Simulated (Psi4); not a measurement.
Someone meant to run HF/cc-pVDZ in Psi4 on H₃N, charge +1, doublet, at a GFN2-xTB geometry (a state made from the parent by changing its charge; the spin is typed, not shown lowest).

Psi4 was given this input:
```
memory 2 GB

molecule mol {
1 2
N     0.000000   -0.000000    0.000000
H     0.015026    1.027722   -0.019448
H     0.882651   -0.526736    0.017100
H    -0.897677   -0.500986    0.002349
}

set {
  basis cc-pvdz
  reference uhf
}

enrgy('scf')
print_variables()
```

What the program printed (banner, timings and long lists left out):

```
Traceback (most recent call last):
  File "psi4", line 375, in <module>
  File "<string>", line 25, in <module>

NameError: name 'enrgy' is not defined

Printing out the relevant lines from the Psithon --> Python processed input file:
    H    -0.897677   -0.500986    0.002349
    ""","mol")
    core.IO.set_default_namespace("mol")
    core.set_global_option("BASIS", "cc-pvdz")
    core.set_global_option("REFERENCE", "uhf")
--> enrgy('scf')
    print_variables()

!--------------------------------!
!                                !
!  name 'enrgy' is not defined   !
!                                !
!--------------------------------!
```

Q: Diagnose this run.

A: The driver's name is misspelt. The program stops before any SCF cycle: `NameError: name 'enrgy' is not defined`. Mend: energy(...).
```diff
-enrgy('scf')
+energy('scf')
 print_variables()
```
The mended run converges to -55.88510 Eh.
